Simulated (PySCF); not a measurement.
The multiplicity was assumed; other spin states weren't computed. def2 core potentials replace the inner electrons of W.

Excitations are Tamm–Dancoff values on a coarser integration grid. The basis has no diffuse functions, so Rydberg states are missing or too high.

C8H20O6W2 with the pieces (SMILES) C#C, C[O-] (charge 0, multiplicity 1)

Calculation: PBE-D3(BJ)/def2-SVP // r2SCAN-D4/def2-SVP run with PySCF.

```
Quantity                                        Value
----------------------  -----------------------------
HOMO                                         -4.14 eV
dipole moment                                  0.45 D
LUMO                                         -1.40 eV
HOMO–LUMO gap                                 2.73 eV
S1 excitation (TDA)                           2.80 eV
S1 oscillator strength                          0.000
T1 excitation (TDA)                           2.28 eV
S1–T1 gap (TDA)                               0.52 eV
total energy                             -901.1465 Ha
cost                    around 2.1 core-hours (rough)
```

Bonded distances (Å): W1–W2 2.295, W1–O3 1.923, W1–O8 1.923, W1–O13 1.939, W2–O18 1.923, W2–O23 1.921, W2–O28 1.921, O3–C4 1.410, C4–H5 1.113, C4–H6 1.104, C4–H7 1.104, O8–C9 1.410, C9–H10 1.104, C9–H11 1.113, C9–H12 1.104, O13–C14 1.412, C14–H15 1.104, C14–H16 1.104, C14–H17 1.112, O18–C19 1.410, C19–H20 1.104, C19–H21 1.113, C19–H22 1.104, O23–C24 1.411, C24–H25 1.112, C24–H26 1.104, C24–H27 1.104, O28–C29 1.411, C29–H30 1.104, C29–H31 1.113, C29–H32 1.104, C33–C34 1.215, C33–H35 1.086, C34–H36 1.075. Bond angles (°): W2–W1–O3 99.8, W2–W1–O8 99.8, W2–W1–O13 99.3, O3–W1–O8 116.7, O3–W1–O13 117.5, O8–W1–O13 117.5, W1–W2–O18 100.3, W1–W2–O23 99.6, W1–W2–O28 99.6, O18–W2–O23 116.8, O18–W2–O28 116.8, O23–W2–O28 117.9, W1–O3–C4 121.0, O3–C4–H5 113.4, O3–C4–H6 109.9, O3–C4–H7 110.0, H5–C4–H6 107.5, H5–C4–H7 107.5, H6–C4–H7 108.4, W1–O8–C9 121.0, O8–C9–H10 109.9, O8–C9–H11 113.4, O8–C9–H12 110.0, H10–C9–H11 107.5, H10–C9–H12 108.4, H11–C9–H12 107.5, W1–O13–C14 121.0, O13–C14–H15 110.0, O13–C14–H16 110.0, O13–C14–H17 112.9, H15–C14–H16 108.5, H15–C14–H17 107.6, H16–C14–H17 107.6, W2–O18–C19 120.9, O18–C19–H20 110.0, O18–C19–H21 113.4, O18–C19–H22 110.0, H20–C19–H21 107.5, H20–C19–H22 108.4, H21–C19–H22 107.5, W2–O23–C24 121.4, O23–C24–H25 113.2, O23–C24–H26 109.6, O23–C24–H27 109.6, H25–C24–H26 107.6, H25–C24–H27 107.6, H26–C24–H27 109.0, W2–O28–C29 121.3, O28–C29–H30 109.6, O28–C29–H31 113.2, O28–C29–H32 109.6, H30–C29–H31 107.6, H30–C29–H32 109.0, H31–C29–H32 107.6, C34–C33–H35 179.9, C33–C34–H36 179.6.
